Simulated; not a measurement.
Reactions of C$_{2}$H$_{6}$GaNSi, SMILES `N=C=[CH][GaH][SiH3]`.

Isolated molecules relaxed with PBE0-D4/def2-TZVP; ΔE leaves out vibrations. CCSD(T)/CBS is the MP2 limit (def2-TZVPP, def2-QZVPP) plus CCSD(T) − MP2 in def2-TZVPP, frozen cores. This one scheme is used for every species. Functionals use def2-TZVPP. B3LYP here is the variant with VWN-RPA as its local correlation; programs differ in this. For Ga outer-core shells are correlated without core-valence functions, which leaves a few kJ/mol of doubt a bond. Scalar relativity is left out up to krypton. One conformer a species, not always the lowest.

```tsv
reaction	B3LYP-D4 (kJ/mol)	CCSD/CBS(def2) (kJ/mol)	CCSD(T)/CBS(def2) (kJ/mol)
`N=C=[CH][GaH][SiH3]` + CH₄ → `[CH3][GaH][SiH3]` + `C=C=N`	63	57	61
`N=C=[CH][GaH][SiH3]` → `C#[C][Ga]([NH2])[SiH3]`	-29	-69	-65
`N=C=[CH][GaH][SiH3]` → `N[C]1=C[SiH2][GaH]1`	-15	-33	-34
`N=C=[CH][GaH][SiH3]` + H₂S → `[SiH3][GaH][SH]` + `C=C=N`	-66	-66	-64
`N=C=[CH][GaH][SiH3]` + H–F → `N=C=CF` + `[SiH3][GaH2]`	165	179	184
`N=C=[CH][GaH][SiH3]` + `[SiH3]S` → `[SiH3][S][GaH][SiH3]` + `C=C=N`	-71	-72	-71
`N=C=[CH][GaH][SiH3]` + H₂ → `N=C=[CH][GaH2]` + SiH₄	1	-3	3
`N=C=[CH][GaH][SiH3]` + `N=C(O)CO` → `OC/C(O)=N\[SiH3]` + `N=C=[CH][GaH2]`	-29	-26	-25
`N=C=[CH][GaH][SiH3]` + `O=C(O)O` → `O=C(O)O[SiH3]` + `N=C=[CH][GaH2]`	-58	-61	-59
`N=C=[CH][GaH][SiH3]` → `N=C=[CH][GaH2]` + `[SiH2]`	254	253	259
```

Largest T1 diagnostic: 0.015, for `N=C=[CH][GaH2]`.

Wall-clock times of runs on species here: PBE0-D4/def2-TZVP vibrational analysis (18 runs), 0.15 s to 2.8 min each. They ran on 2 to 4 threads of various AMD EPYC, Arm Neoverse and Intel Xeon processors (where recorded), plus one NVIDIA H100 GPU for one of the runs. Some shared hosts and GPUs; development build.
